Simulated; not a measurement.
Reactions of ClFGaH5N2Si, SMILES `N[SiH](N)[Ga]([F])[Cl]`.

Gas-phase electronic energies from the program, PBE0-D4/def2-TZVP geometries. CCSD(T)/CBS is the MP2 limit (def2-TZVPP, def2-QZVPP) plus CCSD(T) − MP2 in def2-TZVPP, frozen cores. This one scheme is used for every species. Functionals use def2-TZVPP. B3LYP here is the variant with VWN-RPA as its local correlation; programs differ in this. No spin–orbit coupling; open shells (•) take unrestricted orbitals. For Br, Ga, Ge outer-core shells are correlated without core-valence functions, which leaves a few kJ/mol of doubt a bond. Scalar relativity is left out up to krypton. One conformer a species, not always the lowest.

| reaction | CCSD(T)/CBS(def2) (kJ/mol) |
| --- | --- |
| `N[SiH](N)[Ga]([F])[Cl]` → `[F][Ga][Cl]`• + `N[SiH]N`• | ? |
| `N[SiH](N)[Ga]([F])[Cl]` + HBr → `N[SiH2]N` + `[F][Ga]([Cl])[Br]` | ? |
| `N[SiH](N)[Ga]([F])[Cl]` + `O=C/C=C\O` → `[F][Ga-]1([Cl])[O]C=CC=[O+]1` + `N[SiH2]N` | -132 |
| `N[SiH](N)[Ga]([F])[Cl]` + `[F][GeH3]` → `N[SiH](N)F` + `[F][Ga]([Cl])[GeH3]` | -138 |
| `N[SiH](N)[Ga]([F])[Cl]` + `N=CBr` → `[F][Ga]([Cl])[Br]` + `N=C[SiH](N)N` | -122 |
| `N[SiH](N)[Ga]([F])[Cl]` + `CCO` → `CC[O][Ga]([F])[Cl]` + `N[SiH2]N` | -18 |
| `N[SiH](N)[Ga]([F])[Cl]` + H–F → `[F][Ga]([F])[Cl]` + `N[SiH2]N` | -28 |
| `N[SiH](N)[Ga]([F])[Cl]` + `[SH][GeH3]` → `N[SiH](N)S` + `[F][Ga]([Cl])[GeH3]` | -51 |
| `N[SiH](N)[Ga]([F])[Cl]` + NH₃ → `N[SiH](N)N` + `[F][GaH][Cl]` | ? |
| `N[SiH](N)[Ga]([F])[Cl]` + CH₃OH → `CO[SiH](N)N` + `[F][GaH][Cl]` | -90 |

Problem. Fill in the missing values. (Best estimate.)

Solution. The calculation gave: `N[SiH](N)[Ga]([F])[Cl]` → `[F][Ga][Cl]`• + `N[SiH]N`•: +324.6 kJ/mol; `N[SiH](N)[Ga]([F])[Cl]` + HBr → `N[SiH2]N` + `[F][Ga]([Cl])[Br]`: -81.9 kJ/mol; `N[SiH](N)[Ga]([F])[Cl]` + NH₃ → `N[SiH](N)N` + `[F][GaH][Cl]`: -39.9 kJ/mol.

Largest T1 diagnostic: 0.018, for `O=C/C=C\O`.

Wall-clock times of runs on species here (2 to 13 atoms): PBE0-D4/def2-TZVPP single point (24 runs), 0.15 to 15 s each on 2 to 4 threads, plus one NVIDIA H100 GPU for 4 of the runs; PBE0-D4/def2-TZVP vibrational analysis (22 runs), 1.2 s to 4.3 min each on 2 to 4 threads, plus one NVIDIA H100 GPU for 3 of the runs. They ran on various AMD EPYC and Arm Neoverse processors (where recorded). Some hosts and some GPUs were shared with other jobs. The program was a development build.
